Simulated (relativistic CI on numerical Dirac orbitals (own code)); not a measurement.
# Line list: Electric-dipole lines, Lv LXXXV

These numbers are calculated, not measured: Dirac-Coulomb-Breit CI, orbitals from a KLI potential per configuration, model QED, unscaled Slater integrals (own radial code, finite nucleus).

Configuration list (outside the closed core [Ar] 3d10): 4s2.4p2, 4s2.4p.4d, 4s.4p3, 4s2.4d2, 4s2.4p.4f, 4p4, 4s.4p2.4d, 4s2.4f2, 4s.4p2.4f, 4s2.4d.4f, 4p2.4d2, 4s.4p.4d2, 4p2.4f2, 4p3.4d, 4s.4p.4d.4f, 4p3.4f. Levels of other configurations are missing.

```csv
λ vac (Å),Lower,Upper,A (s⁻¹),gf,Branching (%)
8.0619,4s2.4p.4d 3F°_2 [6],4s2.4d2 3F_2 [54],6.11e+13,2.98e+00,44.6
8.0654,4s2.4p.4d 3F°_3 [10],4s2.4d2 1G_4 [89],2.90e+13,2.54e+00,84.5
8.1079,4s.4p2.4d 3D_1 [9],4s.4p.4d2 3D°_1 [87],8.67e+13,2.56e+00,97.1
8.1151,4s.4p2.4d 3D_3 [12],4s.4p.4d2 3F°_4 [127],3.47e+13,3.08e+00,72.0
8.1207,4s2.4p.4f 3D_3 [16],4s2.4d.4f 3P°_2 [160],6.07e+13,3.00e+00,96.8
8.1219,4s.4p2.4d 3D_2 [11],4s.4p.4d2 3D°_2 [88],1.02e+14,5.03e+00,88.6
8.1297,4s2.4p2 3P_0 [1],4s2.4p.4d 3D°_1 [7],9.13e+13,2.71e+00,99.9
8.1405,4s2.4p2 3P_1 [2],4s2.4p.4d 3P°_1 [33],6.04e+13,1.80e+00,87.6
8.1469,4s.4p2.4d 3D_3 [12],4s.4p.4d2 3P°_2 [124],5.07e+13,2.52e+00,92.1
8.1503,4s.4p2.4d 3D_3 [12],4s.4p2.4f 3G°_3 [122],3.97e+13,2.77e+00,78.7
8.1549,4s.4p3 1P°_1 [5],4s.4p2.4d 3F_2 [52],5.11e+13,2.55e+00,44.7
8.1598,4s2.4p.4f 3G_4 [17],4s2.4d.4f 3H°_5 [158],6.32e+13,6.94e+00,98.7
8.1608,4s.4p3 3P°_2 [4],4s.4p2.4d 3F_3 [49],3.69e+13,2.58e+00,61.4
8.1624,4s2.4p2 3P_1 [2],4s2.4p.4d 3D°_2 [30],3.25e+13,1.63e+00,39.8
8.1653,4s.4p3 1P°_1 [5],4s.4p2.4d 3D_1 [51],8.77e+13,2.63e+00,74.9
8.1668,4s.4p3 3P°_2 [4],4s.4p2.4d 3D_2 [47],7.01e+13,3.51e+00,93.1
8.1678,4s2.4p.4f 3D_3 [16],4s2.4d.4f 3F°_3 [157],5.00e+13,3.50e+00,72.3
8.1878,4s2.4p2 1D_2 [3],4s2.4p.4d 3F°_3 [31],5.22e+13,3.67e+00,99.9
8.1999,4s2.4p2 1D_2 [3],4s2.4p.4d 3D°_2 [30],4.91e+13,2.48e+00,60.1
8.2008,4s.4p3 3P°_2 [4],4s.4p2.4d 1F_3 [44],2.52e+13,1.78e+00,45.1
8.2100,4s2.4p.4f 3G_3 [14],4s2.4d.4f 3H°_4 [151],6.85e+13,6.23e+00,99.4
8.2135,4s.4p2.4f 3F°_3 [19],4s.4p.4d.4f 3G_4 [197],7.78e+13,7.08e+00,98.4
8.2373,4s2.4p.4f 3F_2 [15],4s2.4d.4f 3F°_2 [152],5.63e+13,2.86e+00,76.4
8.2390,4s.4p2.4f 3F°_2 [18],4s.4p.4d.4f 3G_3 [192],6.52e+13,4.64e+00,95.8
8.2464,4s.4p2.4d 3D_2 [13],4s.4p.4d2 3G°_3 [119],4.08e+13,2.91e+00,65.2
8.2626,4s2.4p.4d 3F°_3 [10],4s2.4d2 1G_4 [79],3.82e+13,3.52e+00,99.6
8.2693,4s2.4p.4d 3D°_1 [7],4s2.4d2 3F_2 [54],7.58e+13,3.88e+00,55.3
8.6722,4s2.4p2 3P_1 [2],4s.4p3 3P°_1 [27],3.87e+13,1.31e+00,96.6
8.6750,4s2.4p.4d 3F°_2 [6],4s.4p2.4d 3F_3 [49],2.30e+13,1.82e+00,38.2
8.6762,4s2.4p.4d 3F°_3 [10],4s.4p2.4d 1F_3 [73],3.20e+13,2.53e+00,86.1
8.6861,4s2.4p.4f 3G_4 [17],4s.4p2.4f 3F°_3 [150],4.75e+13,3.76e+00,97.4
8.6868,4s2.4p.4f 3G_3 [14],4s.4p2.4f 3F°_2 [129],4.80e+13,2.71e+00,88.0
8.6894,4s2.4p2 1D_2 [3],4s.4p3 3S°_1 [29],4.60e+13,1.56e+00,72.8
8.7102,4s.4p2.4d 3D_2 [11],4p3.4d 3F°_3 [74],3.41e+13,2.71e+00,97.9
8.7120,4s2.4p2 1D_2 [3],4s.4p3 1D°_2 [28],5.13e+13,2.92e+00,98.6
8.7202,4s2.4p.4d 3F°_2 [6],4s.4p2.4d 1F_3 [44],3.05e+13,2.44e+00,54.6
8.7263,4s2.4p.4f 3D_3 [16],4s.4p2.4f 3G°_4 [148],3.71e+13,3.81e+00,69.5
8.7452,4s2.4p.4d 3D°_1 [7],4s.4p2.4d 3F_2 [52],5.23e+13,3.00e+00,45.8
8.7470,4s2.4p.4f 3G_4 [17],4s.4p2.4f 3G°_5 [146],3.38e+13,4.27e+00,97.2
8.7492,4s2.4p.4d 3F°_2 [6],4s.4p2.4d 3F_2 [43],2.96e+13,1.70e+00,77.7
8.7901,4s2.4p.4d 3F°_3 [10],4s.4p2.4d 3F_4 [65],2.40e+13,2.50e+00,88.5
8.7991,4s2.4p.4d 3P°_2 [8],4s.4p2.4d 3D_3 [64],4.47e+13,3.63e+00,94.0
23.286,4s2.4p2 3P_1 [2],4s2.4p.4d 3P°_2 [8],2.78e+12,1.13e+00,88.4
23.388,4s.4p3 3P°_2 [4],4s.4p2.4d 3D_3 [12],2.54e+12,1.46e+00,95.8
23.473,4s2.4p2 1D_2 [3],4s2.4p.4d 3F°_3 [10],2.67e+12,1.54e+00,100.0
```

Terms are leading LS components. Brackets give the number of a level in order of energy, since labels repeat. The list gives strong lines, with weight on those to low levels, without lines whose two gauges differ by over a factor of 2.5, among the lowest 200 of 878 levels, so that lines to higher ones, which can be the strongest, are missing. Levels whose partners in the same complex of configurations lie outside the list can be far off, and so can their lines. Rates are taken at the computed energies, electric ones in the length gauge.

At this charge energies of transitions that change n are usually good to better than 1 %, and those within a shell (Δn = 0) to a few per cent.

Q: From the table, what is the radiative lifetime of 4s2.4d2 3F_2?

A: The listed rates from this level add up to about 1.37e+14 s⁻¹, 100 % of its decay; with all channels τ = 7.30e-15 s.

LS names give the leading component of a level, which can be under half, so a name can repeat, a term be missing and a line seem to break the LS rules.

Cost: the calculation behind this took 1.6 s of wall time on one thread (processor not recorded).
